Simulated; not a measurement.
Reaction (ligand exchange at a Ge–N bond): `O[SiH](O)[NH][GeH3]` + `CN[SiH2]F` → `C[N]([GeH3])[SiH2]F` + `N[SiH](O)O`

Gas-phase electronic energies from the program, PBE0-D4/def2-TZVP geometries. CBS: MP2 limit from def2 TZ/QZ plus the TZ coupled-cluster correction, frozen cores. This one scheme is used for every species. DFT in def2-TZVPP. B3LYP here is the variant with VWN-RPA as its local correlation; programs differ in this. For Ge outer-core shells are correlated without core-valence functions, which leaves a few kJ/mol of doubt a bond. Scalar relativity is left out up to krypton. One conformer a species, not always the lowest.

```csv
level,ΔE (eV)
PBE0-D4,0.04
ωB97X-V,0.05
PBE0,0.06
B3LYP,0.07
HF/def2-TZVPP,0.13
MP2/def2-TZVPP,-0.01
MP2/CBS(def2),-0.01
CCSD/CBS(def2),0.03
```

Q: What does CCSD(T)/CBS give? (Best estimate.)

A: Computed: +0.01 eV. The listed levels differ from it by 0.03, 0.04, 0.05, 0.06, 0.12, -0.02, -0.02, 0.02 eV.

Largest T1 diagnostic among the species: 0.012.

In def2-TZVPP, CCSD(T) changes the Hartree–Fock value by −0.12 eV (the triples alone add −0.02 eV) and MP2 changes it by −0.14 eV.

CCSD(T)/CBS has its own doubt, a few kJ/mol and more with outer-core shells, so smaller differences from it don't rank the levels.

Wall times of runs on species here: PBE0-D4/def2-TZVP vibrational analysis (3 runs), 1.7 to 3.2 min each. They ran on 2 threads of AMD EPYC 7R13 (where recorded), plus one NVIDIA H100 GPU for one of the runs. Some shared hosts and GPUs; development build.
